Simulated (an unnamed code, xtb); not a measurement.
One start relaxed at several levels (xtb for GFN2-xTB, else the unnamed code in def2-TZVP; the unnamed code runs restricted): C2H7FSi2, drawn as [CH][Si@H]([SiH3])CF.

```xyz
12

F      0.5003    -2.0493    -0.7283
Si     0.1159     1.4919    -1.1777
C     -2.0635    -0.3441     0.5894
Si    -0.2646     0.1545     0.5694
C      0.8074    -1.3683     0.4339
H     -0.7271     2.6916    -1.0678
H      1.5331     1.8830    -1.1915
H     -0.2078     0.7733    -2.4189
H     -2.2523    -1.0087     1.4571
H      0.0591     0.8705     1.8119
H      1.8748    -1.0672     0.4150
H      0.6246    -2.0270     1.3075
```
Charge 0, spin multiplicity 1.

Bonds are judged by distance (1.2 times the sum of covalent radii, 1.32 for bridging hydrogen, 1.5 where pieces are held stiffly; atoms across a flat four-ring of two O, N, S or halogen bridges, and doubly bridged s-block atoms, are not joined).

| level | first stationary point | lowering from it (kcal/mol) | final structure | point group | C–F bonds (Å) | C–Si bonds (Å) | C–H bonds (Å) | lowest mode (cm⁻¹) | rough cost (core-s, shared machine) |
|---|---|---|---|---|---|---|---|---|---|
| GFN2-xTB | minimum | 0.0 | FC/[SiH]=C\[SiH3] | Cs | 1.378 | 1.758 to 1.914 | 1.083 to 1.096 | 28 | - |
| PBE | minimum | 0.0 | FC/[SiH]=C/[SiH3] | Cs | 1.400 | 1.713 to 1.905 | 1.095 to 1.105 | 76 | 400 |
| PBE0 | minimum | 0.0 | FC/[SiH]=C/[SiH3] | Cs | (withheld) | (withheld) | (withheld) | 82 | 600 |

Task: Estimate the withheld PBE0 entries.

Result: 
- PBE0, C–F bonds (Å): 1.381
- PBE0, C–Si bonds (Å): 1.698 to 1.891
- PBE0, C–H bonds (Å): 1.087 to 1.097

GFN2-xTB: Another start of this set ends 62.7 kcal/mol lower at this level (F[SiH]1C[SiH2]C1; Cs).
PBE: Another start of this set ends 85.5 kcal/mol lower at this level (bonds 4 C–H, 4 C–Si, 1 F–Si, 3 H–Si, 1 Si–Si; Cs).
PBE0: Another start of this set ends 90.5 kcal/mol lower at this level (bonds 4 C–H, 4 C–Si, 1 F–Si, 3 H–Si, 1 Si–Si; Cs).
